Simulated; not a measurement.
Species: Ta3+. Configuration: [Xe] 4f14 5d1 6p1 (not the ground configuration).

Calculated with a radial shooting solver on a logarithmic mesh with Libxc functionals: scalar-relativistic Kohn-Sham, exchange-only PBE, spin-polarised, spherical densities, point nucleus; open shells are filled with parallel spins first (spin-orbit coupling, left out, can overturn this in heavy ions).

Energy parts (eV):
| part | energy |
|---|---|
| total | -424450.80 |
| kinetic | 466560.13 |
| electron-nucleus | -1046295.74 |
| Hartree | 163716.53 |
| exchange | -8431.72 |

Orbitals (lengths in bohr, moments of r in powers of bohr; r(max) is where P^2 peaks):
1s up: occ. 1; eigenvalue (eV) -67405.54; <1/r> 85.47; r(max) 0.01167
1s down: occ. 1; eigenvalue (eV) -67405.52; <1/r> 85.47; r(max) 0.01167
2s up: occ. 1; eigenvalue (eV) -11607.37; <1/r> 19.97; r(max) 0.06684
2s down: occ. 1; eigenvalue (eV) -11607.31; <1/r> 19.97; r(max) 0.06684
2p up: occ. 3; eigenvalue (eV) -10175.09; <1/r> 18.15; r(max) 0.05476
2p down: occ. 3; eigenvalue (eV) -10175.04; <1/r> 18.15; r(max) 0.05476
3s up: occ. 1; eigenvalue (eV) -2683.203; <1/r> 7.390; r(max) 0.1886
3s down: occ. 1; eigenvalue (eV) -2683.189; <1/r> 7.390; r(max) 0.1886
3p up: occ. 3; eigenvalue (eV) -2257.308; <1/r> 6.836; r(max) 0.1865
3p down: occ. 3; eigenvalue (eV) -2257.290; <1/r> 6.836; r(max) 0.1865
3d up: occ. 5; eigenvalue (eV) -1760.723; <1/r> 6.464; r(max) 0.1519
3d down: occ. 5; eigenvalue (eV) -1760.686; <1/r> 6.463; r(max) 0.1519
4s up: occ. 1; eigenvalue (eV) -572.0579; <1/r> 3.135; r(max) 0.4288
4s down: occ. 1; eigenvalue (eV) -572.0083; <1/r> 3.135; r(max) 0.4288
4p up: occ. 3; eigenvalue (eV) -432.3868; <1/r> 2.851; r(max) 0.4495
4p down: occ. 3; eigenvalue (eV) -432.3384; <1/r> 2.851; r(max) 0.4495
4d up: occ. 5; eigenvalue (eV) -253.7263; <1/r> 2.531; r(max) 0.4614
4d down: occ. 5; eigenvalue (eV) -253.6633; <1/r> 2.532; r(max) 0.4614
4f up: occ. 7; eigenvalue (eV) -56.2810; <1/r> 2.004; r(max) 0.4412
4f down: occ. 7; eigenvalue (eV) -56.1101; <1/r> 2.009; r(max) 0.4411
5s up: occ. 1; eigenvalue (eV) -104.6560; <1/r> 1.218; r(max) 0.9874
5s down: occ. 1; eigenvalue (eV) -103.9681; <1/r> 1.223; r(max) 0.9857
5p up: occ. 3; eigenvalue (eV) -70.6263; <1/r> 1.028; r(max) 1.120
5p down: occ. 3; eigenvalue (eV) -69.6921; <1/r> 1.034; r(max) 1.116
5d up: occ. 1; eigenvalue (eV) -32.1333; <1/r> 0.7079; r(max) 1.483
5d down: occ. 0; eigenvalue (eV) -30.6823; <1/r> 0.7191; r(max) 1.468
5f up: occ. 0; eigenvalue (eV) -11.3388; <1/r> 0.2905; r(max) 3.598
6s up: occ. 0; eigenvalue (eV) -29.5265; <1/r> 0.4831; r(max) 2.423
6s down: occ. 0; eigenvalue (eV) -27.5476; <1/r> 0.4904; r(max) 2.397
6p up: occ. 1; eigenvalue (eV) -22.1210; <1/r> 0.4026; r(max) 2.909

The highest occupied level is 6p up at -22.121 eV. The configuration is held as typed, so some empty levels lie below it. Summed over all electrons, <r^2> = 41.80 bohr^2, which gives a Langevin (diamagnetic) susceptibility term of -33.1 x 10^-6 cm^3/mol. Spin moment in Bohr magnetons: 2. The density falls to 0.001 e/bohr^3 at r = 4.16 bohr.

The run behind this took 0.45 s of wall time on one thread (processor not recorded).
